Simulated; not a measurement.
Values are calculated unless marked as measured or tabulated.
Ce2+, configuration [Kr] 4d10 4f2 5s2 5p5 6s1 (not the ground configuration). Level of theory: scalar-relativistic Kohn-Sham, PBE, spin-polarised, spherical densities, point nucleus; open shells are filled with parallel spins first (spin-orbit coupling, left out, can overturn this in heavy ions) (a radial shooting solver on a logarithmic mesh with Libxc functionals).

Local quantities along the radius. ELF = 1/(1 + alpha^2) is the electron localisation function; alpha = (tau - tau_W)/tau_unif compares the Pauli kinetic energy density with that of the uniform gas (summed over spins). tau is taken from the large components.

```
   r/bohr * ELF (the largest magnitude, 0.999, reaches the edge; | marks zero)
  0.00101 |                                                      *
 0.001358 |                                                      *
  0.00184 |                                                      *
 0.002493 |                                                      *
 0.003352 |                                                      *
 0.004543 |                                                      *
 0.006158 |                                                      *
 0.008279 |                                                      *
  0.01122 |                                                     *
  0.01508 |                                                   *
  0.02044 |                                           *
  0.02771 |                         *
  0.03725 |                 *
  0.05048 |                           *
  0.06788 |                                       *
  0.09199 |                                    *
   0.1247 |                   *
   0.1676 |                        *
   0.2272 |                                        *
   0.3079 |                                *
   0.4139 |          *
    0.561 |                                    *
   0.7542 |                                      *
    1.022 |                 *
    1.385 |                        *
    1.863 |                                  *
    2.524 |              *
    3.421 |               *
    4.599 |                                             *
    6.233 |                                                    *
    8.381 |                                                *
```

On this mesh the ELF has minima near r = 0.037, 0.15, 0.41, 1.2, 2.9 bohr, which separate the shells, and maxima near 0.0010 (1.00), 0.079 (0.75), 0.26 (0.75), 0.65 (0.75), 1.9 (0.64), 6.2 (0.96).

Self-consistent cycle (total energy in hartree, residual of the potential): 1: -8856.585342, 6e+00; 2: -8858.617470, 3e+00; 3: -8859.144702, 5e-01; 4: -8859.147421, 2e-01; 5: -8859.153214, 4e-02; 6: -8859.155205, 2e-03; 7: -8859.155196, 8e-04; 8: -8859.155193, 1e-04; 9: -8859.155193, 2e-05; 10: -8859.155193, 1e-05; 11: -8859.155193, 3e-06; 12: -8859.155193, 2e-07; 13: -8859.155193, 2e-08; 14: -8859.155193, 8e-10.

The run behind this took 0.41 s on one thread (processor not recorded).
